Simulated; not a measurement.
**Reading a saddle point**

A first-order saddle point of Si2NH9O, closed shell, PBE0-D4/def2-TZVP, with one imaginary mode of 756i cm⁻¹:

```
13
angstrom
Si -0.5233 0.5860 0.1143
Si 0.3030 -2.0575 0.2813
H -1.8573 0.2097 -0.3982
H -0.3593 0.2524 1.5580
N -0.1767 2.2751 0.2093
H 0.5939 -0.5845 -1.0948
O 0.4467 0.4341 -1.4760
H 1.3494 -2.1051 1.3506
H -0.9957 -2.3565 0.9629
H 0.5744 -3.2372 -0.6068
H -0.3227 2.9098 -0.5596
H -0.3060 2.7365 1.0944
H 1.2736 0.9373 -1.4354
```

Basis: def2-TZVPP and def2-QZVPP; cores frozen in the correlated methods. Extrapolation: Hartree–Fock as exp(−7.88 √X), correlation as X^−2.97.

Problem. Which contacts change along the imaginary mode, and what lies on either side? (Judge from chemistry; the calculation decides.)

Solution. By the calculation: The step is Si₂NH₇ ([NH2][SiH2][SiH3]) + H₂O → SiNH₅O ([NH2][SiH2][OH]) + SiH₄, with the molecules in contact on both sides. Shortening one way: Si1–O7, Si2–H6; lengthening the same way: Si1–Si2, H6–O7.
```tsv
pair	one side (Å)	saddle (Å)	other side (Å)
Si1–O7	3.47	1.87	1.65
Si2–H6	3.68	2.04	1.48
Si1–Si2	2.35	2.77	4.00
H6–O7	0.96	1.10	3.29
```

Problem. Which side is lower, and how far does the saddle lie above each? (An estimate is asked for; the value comes from the calculation.)

Solution. The calculation gives: The side with Si1–O7, Si2–H6 short is lower by 0.976 eV; the saddle lies 2.765 eV above it and 1.789 eV above the other (CCSD(T) at an estimated basis limit (MP2 extrapolated from triple and quadruple zeta, plus CCSD(T) − MP2 in triple zeta); electronic energies).

No T1 diagnostic of these runs exceeds 0.013.

Labels in which every atom is bracketed show which atoms are joined, not bond orders.

For scale, one of the runs: CCSD(T)/def2-TZVPP, 272 basis functions, launched by `dft run in.yaml --threads 8 --pin off --events-out ev --progress --plain --max-ram 19148MiB`. Time: 91 s of wall clock on 8 CPU threads of an Arm Neoverse V2; the host was shared. Peak host memory: 6.9 GiB.
